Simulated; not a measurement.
Isolated molecules relaxed with PBE0-D4/def2-TZVP; ΔE leaves out vibrations. CCSD(T)/CBS is the MP2 limit (def2-TZVPP, def2-QZVPP) plus CCSD(T) − MP2 in def2-TZVPP, frozen cores. Functionals use def2-TZVPP. Each species was taken in one conformer, which may not be the lowest.

Reaction (cleavage of the Si–B bond): `CB(C)[SiH2]F` + `O[SiH2]S` → `O[SiH2]S[SiH2]F` + `CBC`

```
           level  ΔE (eV)
    CAM-B3LYP-D4    -0.90
CCSD(T)/def2-SVP    -0.81
   HF/def2-TZVPP    -0.98
   MP2/CBS(def2)    -1.05
```

Problem. What does CCSD(T)/CBS give? (Estimate.)

Solution. Computed: -0.95 eV. The listed levels differ from it by 0.05, 0.14, -0.03, -0.10 eV.

Largest T1 diagnostic among the species: 0.012.

From BLYP to BHLYP (50 % exact exchange), in def2-TZVPP and without D4, ΔE moves by −0.10 eV. Leaving LDA and LC-ωPBE aside and taking each functional with its dispersion term where it has one, the values, not all of them listed here, spread over 0.12 eV, from BHLYP-D4 to PBE-D4.

CCSD(T)/CBS has its own doubt, a few kJ/mol and more with outer-core shells, so smaller differences from it don't rank the levels.

Wall times of runs on species here (7 to 13 atoms): PBE-D4/def2-TZVPP single point (4 runs), 2.3 to 3.9 s each; PBE0-D4/def2-TZVP vibrational analysis (4 runs), 88 s to 2.3 min each. They ran on 2 to 4 threads of various AMD EPYC, Arm Neoverse and Intel Xeon processors (where recorded). Some hosts were shared, and the program was a development build.
